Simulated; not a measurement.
Consider the redistribution: `O[SiH](Cl)[SiH2]F` + `O[SiH](O)C[SiH2]Cl` → `F[SiH2][SiH2]Cl` + `O[SiH](O)C[SiH](O)Cl`.

Calculated with an electronic-structure code (gas phase, PBE0-D4/def2-TZVP geometries, no zero-point term in ΔE). CCSD(T)/CBS adds triple-zeta CCSD(T) − MP2 to the extrapolated MP2 energy (def2 sets, frozen cores). This one scheme is used for every species. DFT in def2-TZVPP. Each species was taken in one conformer, which may not be the lowest.

`O[SiH](Cl)[SiH2]F`:

```xyz
9

O     0.649   -0.874   -1.737
Si    0.510   -0.887   -0.105
Cl   -0.794   -2.359    0.516
Si   -0.340    1.152    0.702
F    -1.604    1.524   -0.222
H    -0.123   -0.637   -2.254
H     1.854   -1.231    0.411
H    -0.801    1.057    2.110
H     0.649    2.255    0.577
```

`O[SiH](O)C[SiH2]Cl`:

```xyz
13

O    -1.414   -1.255    0.642
Si   -0.798   -0.729   -0.789
O    -1.603    0.554   -1.411
C     0.972   -0.313   -0.383
Si    1.214    0.805    1.078
Cl    0.000    2.481    0.879
H    -2.334   -1.522    0.663
H    -0.914   -1.774   -1.833
H    -1.519    1.381   -0.928
H     1.510   -1.244   -0.164
H     1.442    0.137   -1.264
H     0.844    0.152    2.352
H     2.600    1.326    1.158
```

`F[SiH2][SiH2]Cl`:

```xyz
8

F    -1.305    1.831    0.681
Si   -1.094    0.269    0.377
Si    1.098   -0.121   -0.356
Cl    1.190   -2.157   -0.692
H    -1.359   -0.489    1.626
H    -2.065   -0.136   -0.671
H     2.119    0.228    0.663
H     1.415    0.575   -1.627
```

`O[SiH](O)C[SiH](O)Cl`:

```xyz
14

O     1.229   -1.901    0.468
Si    1.329   -0.275    0.335
O     1.361    0.229   -1.249
C    -0.166    0.590    1.025
Si   -1.661    0.433   -0.064
O    -1.368    1.034   -1.547
Cl   -2.103   -1.602   -0.167
H     0.377   -2.293    0.252
H     2.603    0.082    0.996
H     2.073   -0.099   -1.802
H    -0.381    0.192    2.021
H     0.055    1.658    1.130
H    -2.884    1.078    0.450
H    -0.463    0.873   -1.849
```

Task: Is it downhill or uphill in electronic energy at CCSD(T)/CBS, and by how much? (An estimate is asked.)

Result: The calculation gave: Downhill: ΔE = -6.1 kcal/mol.

Task: What do these levels give: r2SCAN-D4, PBE0-D4, ωB97M-V, MP2/def2-TZVPP, HF/CBS(def2), CCSD/CBS(def2)? (Estimate.)

Result: Computed: r2SCAN-D4 -6.3, PBE0-D4 -6.3, ωB97M-V -6.4, MP2/def2-TZVPP -6.2, HF/CBS(def2) -4.5, CCSD/CBS(def2) -5.9 kcal/mol.

Largest T1 diagnostic among the species: 0.012.

In def2-TZVPP, CCSD(T) changes the Hartree–Fock value by −1.7 kcal/mol (the triples alone add −0.3 kcal/mol) and MP2 changes it by −1.6 kcal/mol.

Wall-clock times of runs on species here (8 to 14 atoms): PBE0-D4/def2-TZVPP single point (4 runs), 2.3 to 9.5 s each on 2 to 4 threads, plus one NVIDIA H100 GPU for 2 of the runs; r2SCAN-D4/def2-TZVPP single point (4 runs), 3.8 to 9.5 s each on 2 to 4 threads, plus one NVIDIA H100 GPU for 2 of the runs; B97M-V/def2-TZVPP single point, 6.5 s on 4 threads; CCSD(T)/def2-TZVPP single point (4 runs), 6 to 69 s each on 2 to 4 threads, plus one NVIDIA H100 GPU for 3 of the runs; PBE0-D4/def2-TZVP relaxation (4 runs), 37 to 84 s each on 2 to 4 threads, plus one NVIDIA H100 GPU for 2 of the runs; PBE0-D4/def2-TZVP vibrational analysis, 93 s on 4 threads. They ran on AMD EPYC 7R13 or Intel Xeon Platinum 8488C. The hosts and some GPUs were shared, and the program was a development build.
